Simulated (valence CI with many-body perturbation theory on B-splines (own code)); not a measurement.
## Hyperfine factors and g values of Pa⁵¹⁺

Method: relativistic CI+MBPT: four valence electrons over a frozen Dirac-Fock core [Kr], a basis of 7 s, 7 p, 8 d, 6 f, 4 g, 1 h functions for each j, with the one-electron correlation potential Σ1, the two-electron term Σ2, the three-electron term Σ3, Breit, model QED; selected CI, second order for the rest, scaled by the run's own slope (own B-spline code, finite nucleus).

No measured spectrum was set against this ion. As an estimate, large intervals hold to a few tenths of a per cent, small ones and those within an open d or f shell to about a per cent. Excitations out of the core, of the other parity, are not computed and may begin above about 180 eV (a cautious bound); beyond it only levels of the ground parity were kept, without lifetimes.

A/g_I is the dipole constant over the nuclear g factor μ/I (μ in nuclear magnetons, uniformly magnetised nucleus), B/Q the quadrupole constant per barn. Both hold the static response of the core; the bare values leave it out. Large factors of s and p1/2 electrons are usually good to 5 to 10 %; those of open d and f shells near neutrality can be off by tens of per cent, and small factors of p3/2, d and f electrons come from cancelling terms and can be off by a factor of two or in sign, in half-filled shells by more. B is blank for J = 1/2, where it vanishes, and for nearly pure S terms. Energies count from the lowest level. Levels with J = 0 are left out.

Levels are named by their leading jj configuration (3d3/2^4 stands for four electrons in 3d with j = 3/2), which in mixed levels can hold well under half, so a name can repeat and another be missing. Letters in brackets count levels of one name in rising energy.

| Level | E (cm⁻¹) | g | A/g_I (MHz) | A/g_I bare | B/Q (MHz/b) | B/Q bare |
| --- | --- | --- | --- | --- | --- | --- |
| (4d3/2^3 4d5/2) J=1 | 403590 | 1.494 | -7290 | -5100 | 11000 | 10600 |
| (4d3/2^3 4d5/2) J=4 | 457530 | 1.055 | 38100 | 38100 | 1840 | 1350 |
| (4d3/2^3 4d5/2) J=2 | 470490 | 1.180 | 25700 | 26300 | 42400 | 41100 |
| (4d3/2^3 4d5/2) J=3 | 483110 | 1.099 | 34400 | 34600 | 33900 | 32700 |
| (4d3/2^2 4d5/2^2) J=2 [a] | 843590 | 1.328 | 5970 | 7280 | 20700 | 20000 |
| (4d3/2^2 4d5/2^2) J=4 [a] | 860050 | 1.137 | 30000 | 30300 | -17000 | -16800 |
| (4d3/2^2 4d5/2^2) J=3 [a] | 865540 | 1.192 | 22900 | 23500 | 6240 | 5990 |
| (4d3/2^2 4d5/2^2) J=5 | 884000 | 1.083 | 34100 | 34200 | 31900 | 30700 |
| (4d3/2^2 4d5/2^2) J=6 | 899480 | 1.067 | 36600 | 36600 | 40900 | 39400 |
| (4d3/2^2 4d5/2^2) J=1 | 903640 | 1.039 | 41900 | 41800 | 7120 | 6820 |
| (4d3/2^2 4d5/2^2) J=3 [b] | 915100 | 1.049 | 39900 | 39800 | 6680 | 6450 |
| (4d3/2^2 4d5/2^2) J=4 [b] | 921460 | 1.033 | 39300 | 39100 | -7480 | -7060 |
| (4d3/2^2 4d5/2^2) J=2 [b] | 927090 | 1.068 | 36200 | 36200 | 19900 | 19200 |
| (4d3/2^2 4d5/2^2) J=2 [c] | 979710 | 0.965 | 48500 | 48000 | -6640 | -6510 |
| (4d3/2^2 4d5/2^2) J=4 [c] | 1000300 | 1.173 | 26100 | 26700 | 60400 | 58400 |
| (4d3/2^2 4d5/2^2) J=2 [d] | 1054200 | 1.090 | 35700 | 35900 | -26100 | -25200 |
| (4d3/2 4d5/2^3) J=4 [a] | 1301400 | 1.180 | 23700 | 24300 | -38300 | -37200 |
| (4d3/2 4d5/2^3) J=3 [a] | 1305300 | 1.226 | 16700 | 17500 | 5120 | 5110 |
| (4d3/2 4d5/2^3) J=1 [a] | 1326400 | 1.053 | 31500 | 31400 | 15000 | 14300 |
| (4d3/2 4d5/2^3) J=5 | 1335600 | 1.136 | 29200 | 29600 | -24200 | -23500 |
| (4d3/2 4d5/2^3) J=6 | 1339900 | 1.085 | 33600 | 33700 | 48700 | 47400 |
| (4d3/2 4d5/2^3) J=2 [a] | 1367000 | 1.056 | 38600 | 38500 | 29700 | 28500 |
| (4d3/2 4d5/2^3) J=3 [b] | 1375700 | 1.085 | 34000 | 34100 | 6900 | 6930 |
| (4d3/2 4d5/2^3) J=1 [b] | 1434900 | 1.387 | 6110 | 7760 | -26800 | -25800 |
| (4d3/2 4d5/2^3) J=3 [c] | 1436900 | 1.056 | 37000 | 37000 | 50700 | 48800 |
| (4d3/2 4d5/2^3) J=4 [b] | 1440700 | 1.052 | 37300 | 37300 | 47500 | 46100 |
| (4d3/2 4d5/2^3) J=2 [b] | 1452700 | 1.117 | 31400 | 31600 | -66500 | -64300 |
| (4d5/2^4) J=4 | 1786100 | 1.171 | 23700 | 24200 | -42300 | -40800 |
| (4d5/2^4) J=2 | 1824100 | 1.139 | 24500 | 24800 | 31500 | 30400 |

Question: Take the isotope of mass number 231, with I = 3/2, μ = 1.99 μN and Q = -1.72 b. What is the hyperfine structure of (4d3/2^3 4d5/2) J=1?

Answer: From the table A = -9670 MHz, B = -18900 MHz. Shifts from the centre of gravity in MHz: F = 1/2: 550, F = 3/2: 28600, F = 5/2: -19200.

Cost: the calculation behind this took 68 s of wall time on one thread of Intel Xeon at 2.3 GHz. The host was shared with other jobs, which can slow a run.
